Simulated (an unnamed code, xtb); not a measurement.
One start relaxed at several levels (xtb for GFN2-xTB, else the unnamed code in def2-TZVP with def2 ECPs; no orbitals frozen; the unnamed code runs restricted): [TaH4]+, start shape: seesaw.

```xyz
5

Ta     0.3505    -0.2135     0.0458
H      0.9885     1.1390     1.4694
H     -0.2876    -1.5660    -1.3778
H      0.2415     1.3054    -1.3485
H     -1.2929    -0.6649     1.2112
```
Charge +1, spin multiplicity 1.

Bonds are judged by distance (1.2 times the sum of covalent radii, 1.32 for bridging hydrogen, 1.5 where pieces are held stiffly; atoms across a flat four-ring of two O, N, S or halogen bridges, and doubly bridged s-block atoms, are not joined).

| level | first stationary point | lowering from it (kcal/mol) | final structure | point group | Ta–H bonds (Å) | lowest mode (cm⁻¹) | rough cost (core-s, shared machine) |
|---|---|---|---|---|---|---|---|
| GFN2-xTB | minimum | 0.0 | same bonds, tetrahedral | Td | 1.837 | 458 | - |
| HF | minimum | 0.0 | same bonds, tetrahedral | Td | 1.732 | 651 | 20 |
| r2SCAN0 | minimum | 0.0 | same bonds, tetrahedral | Td | 1.726 | 640 | 40 |
| MP2 | minimum | 0.0 | same bonds, tetrahedral | Td | 1.731 | 615 | 20 |
| CCSD(T) | minimum | 0.0 | same bonds, tetrahedral | Td | 1.740 | 600 | 100 |

Spin–orbit coupling is left out, which matters for heavy atoms.
CCSD(T): Frozen orbitals beyond the core potentials: 0.
